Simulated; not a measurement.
Reactions of C2H7NOSn (`C[O][SnH2][CH]=N`).

Gas-phase electronic energies from the program, PBE0-D4/def2-TZVP geometries. CCSD(T)/CBS adds triple-zeta CCSD(T) − MP2 to the extrapolated MP2 energy (def2 sets, frozen cores). This one scheme is used for every species. def2 core potentials past Kr. For I, Se, Sn outer-core shells are correlated without core-valence functions, which leaves a few kJ/mol of doubt a bond. Scalar relativity is left out up to krypton. One conformer a species, not always the lowest.

```
                                                              reaction  MP2/CBS(def2) (eV)  CCSD(T)/CBS(def2) (eV)
                              `C[O][SnH2][CH]=N` → `C[NH][SnH2][CH]=O`                0.15                    0.17
           `C[O][SnH2][CH]=N` + `CC[SeH]` → `CC[Se]C=N` + `C[O][SnH3]`               -0.06                   -0.02
                 `C[O][SnH2][CH]=N` + H₂Se → `C[O][SnH2][SeH]` + `C=N`               -1.17                   -1.11
                  `C[O][SnH2][CH]=N` + `FI` → `C[O][SnH2][F]` + `N=CI`               -2.34                   -2.15
`C[O][SnH2][CH]=N` + `C[Se]B[SiH3]` → `C[O][SnH2][Se]C` + `N=CB[SiH3]`                0.10                    0.10
               `C[O][SnH2][CH]=N` + CH₃NH₂ → `C[NH][SnH2][O]C` + `C=N`               -0.24                   -0.22
                              `C[O][SnH2][CH]=N` → `[CH3][SnH2][O]C=N`               -1.18                   -1.10
                   `C[O][SnH2][CH]=N` + H₂S → `C[O][SnH2][SH]` + `C=N`               -0.88                   -0.85
                   `C[O][SnH2][CH]=N` + CH₃SH → `N=CCS` + `C[O][SnH3]`                0.04                    0.04
                                `C[O][SnH2][CH]=N` → `CO[C](=N)[SnH3]`                0.28                    0.27
```

Largest T1 diagnostic: 0.015, for `C[NH][SnH2][CH]=O`.

Wall times of runs on species here (2 to 14 atoms): PBE0-D4/def2-TZVP relaxation (22 runs), 0.6 s to 4.6 min each on 2 to 4 threads, plus one NVIDIA H100 GPU for 3 of the runs; PBE0-D4/def2-TZVP vibrational analysis (15 runs), 2.9 s to 7.6 min each on 2 to 4 threads. They ran on various AMD EPYC, Arm Neoverse and Intel Xeon processors (where recorded). Some hosts and some GPUs were shared with other jobs. The program was a development build.
